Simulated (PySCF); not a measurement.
**Solvent effects on NMR parameters**

Atoms are numbered as in `[CH3:1][C@@:2]1([O:3][CH:4]([F:5])[F:6])[CH2:7][O:8]1`. Each H is labelled by its parent atom. Ha(C7) is pro-R; Hb(C7) is pro-S.

GIAO PBE0/pcSseg-1 in PySCF 2.14.0 with density-fitted response routines on one PBE0-D3(BJ)/def2-SVP conformer, non-relativistic, equivalent nuclei averaged. Solvents enter as an IEF-PCM continuum (chloroform with ε = 4.7, methanol with ε = 32.6) around the gas-phase geometry. Shifts are referred to TMS, CFCl3 computed in the same medium.

In chloroform, δ in ppm: C4 121.5, C2 78.4, C7 56.0, C1 21.9, F6 -89.1, F5 -106.1, H(C4) 6.20, Hb(C7) 3.01, Ha(C7) 2.77, H(C1) 1.73. Dipole moment 3.06 D.

Problem. How does each δ change in the more polar medium?

Solution. 
```tsv
atoms	environment	Δδ, methanol
C4	sp3 CH bonded to 2 F and O	+0.4
C2	epoxide ring carbon	+0.4
C7	epoxide ring carbon	+0.5
C1	methyl carbon	+0.1
F6	fluorine of a CF2 group	-0.2
F5	fluorine of a CF2 group	-0.5
H(C4)	hydrogen on an sp3 CH bonded to 2 F and O	+0.05
Hb(C7)	hydrogen on an epoxide ring carbon	+0.04
Ha(C7)	hydrogen on an epoxide ring carbon	+0.11
H(C1)	hydrogen on a methyl carbon	+0.02
```

Changes are relative to chloroform. The dipole moment becomes 3.19 D in methanol.

Problem. Which nuclei move most (in ppm), and what does the model miss?

Solution. C7 (epoxide ring carbon, +0.5 ppm) and F5 (fluorine of a CF2 group, -0.5 ppm) in methanol. A continuum only polarises the solute; specific hydrogen bonds, the anisotropy of aromatic solvents and changes of geometry or conformer are outside it.

Time and hardware: of two timed runs behind this (PBE0/pcSseg-1 NMR shielding; inputs of 14 atoms), the shorter took 16 s of wall time and the longer 18 s, on one thread (processor not recorded).
